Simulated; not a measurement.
Input (PBE0/def2-TZVPD) for a single point on triplet BeCl⁺, an excited state (the ground state is a closed-shell singlet):

Input:
```yaml
crystal:
  periodic: [false, false, false]
  atoms:
    - {symbol: Be, position_ang: [-0.00000000, -0.00000000, -1.39842396]}
    - {symbol: Cl, position_ang: [0.00000000, 0.00000000, 0.32904093]}
basis:
  gaussian:
    orbitals: def2-TZVPD
hamiltonian:
  xc: {name: PBE0}
total_charge: 1
magnetization: {spin_polarized: true, initial_magnetization: 2}
```

End of the output:

```
integrals: 0.01 GiB planned
465 factors; their error is unknown
mean field: 0.17 GiB planned
mean field evaluation 1: about -12905.4160 eV, gradient 1.7e1 eV
mean field evaluation 2: about -12906.2878 eV, gradient 1.2e1 eV
mean field evaluation 4: about -12906.7783 eV, gradient 4.3e-1 eV
mean field evaluation 8: about -12906.8054 eV, gradient 4.6e-2 eV
mean field -12906.80538852 eV, -474.3163494810 hartree, gradient 1.1e-5 eV, S^2 2.004112; 0 other end points of the search recorded, 0 dependent functions left out
reference -12906.80542658 eV, -474.3163508798 hartree; 11, 9 occupied and 57, 59 virtual orbitals, 465 factors
Total energy: -12906.80542658 eV, -474.3163508798 hartree
```
